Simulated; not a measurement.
The numbers below are computed, except where a source is named.
Problem. The table gives one normalised radial function P(r) = r R(r) (large component) of Mt in [Rn] 5f14 6d7 7d2 (r in bohr). Level of theory: Dirac Kohn-Sham, PBEsol, spin-unpolarised, spherical densities, finite nucleus; open shells fill j = l - 1/2 first; Fermi nuclear charge, rms radius 6.02 fm (estimated from 0.836 A^(1/3) + 0.57 fm) (a radial shooting solver on a logarithmic mesh with Libxc functionals).

r,P
0.0005508,0.0009
0.0006515,0.0012
0.0007769,0.0017
0.000919,0.0023
0.001096,0.0031
0.001307,0.0043
0.001546,0.0057
0.001843,0.0078
0.00218,0.0104
0.0026,0.0140
0.0031,0.0187
0.003668,0.0247
0.004373,0.0328
0.005173,0.0426
0.006169,0.0555
0.007356,0.0715
0.008702,0.0898
0.01038,0.1121
0.01227,0.1358
0.01464,0.1617
0.01745,0.1860
0.02065,0.2040
0.02462,0.2117
0.02912,0.2023
0.03473,0.1681
0.04141,0.1041
0.04899,0.0160
0.05841,-0.0951
0.0691,-0.1988
0.0824,-0.2730
0.09825,-0.2756
0.1162,-0.1886
0.1386,-0.0104
0.1653,0.2046
0.1955,0.3596
0.2331,0.3764
0.2758,0.2120
0.3288,-0.1021
0.3921,-0.4192
0.4638,-0.5625
0.5531,-0.4388
0.6543,-0.0814
0.7802,0.4021
0.9303,0.8140
1.101,1.0199
1.312,1.0109
1.552,0.8416
1.851,0.5912
2.207,0.3534
2.611,0.1845
3.114,0.0776
3.683,0.0278
4.392,0.0075
5.237,0.0015
6.195,0.0003
7.387,0.0000
8.739,0.0000
10.42,0.0000
12.43,0.0000
14.7,0.0000
17.53,0.0000
20.73,0.0000
24.72,0.0000

Which n and l does it have? It may be an empty orbital.

Solution. n = 6, l = 1: the number of nodes gives n - l - 1 = 4, the rise at small r points to l (this Dirac orbital starts outside the nucleus as r^gamma with gamma = sqrt((l + 1)^2 - (Z/c)^2) = 1.84; the j = 3/2 orbital of l + 1 starts with the same power, but with a smaller coefficient, and then steepens), and the extent must fit the shell. The curve is that of 6p3/2; the two j differ most near the nucleus, where j = l - 1/2 has the larger amplitude, and in heavy atoms j = l - 1/2 is also the more compact. 6p3/2: eigenvalue -52.913 eV, 4 radial nodes at r = 0.0503, 0.140, 0.312, 0.675 bohr, <r> = 1.33 bohr, 90 % of the charge inside 1.90 bohr.

The run behind this took 0.2 s of wall time on one thread (processor not recorded).
